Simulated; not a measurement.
`O[CH2][Al]([F])[Cl]`, charge 0, multiplicity 1.

(1) Give a relaxed structure at PBE0-D4/def2-TZVP. (Estimate.)

Answers

(1) Computed: 
Z-matrix (Å, degrees):
```
C
Al 1 1.960
O 1 1.423 2 112.8
H 1 1.095 2 108.8 3 118.0
H 1 1.101 2 111.5 3 -126.4
Cl 2 2.090 1 118.1 3 22.9
F 2 1.643 1 123.6 3 -158.5
H 3 0.960 1 109.3 2 -48.4
```

Wall-clock time of a run on this molecule: PBE0-D4/def2-TZVP vibrational analysis, 2.9 min. It ran on 2 threads of Arm Neoverse V1. Shared host; development build.
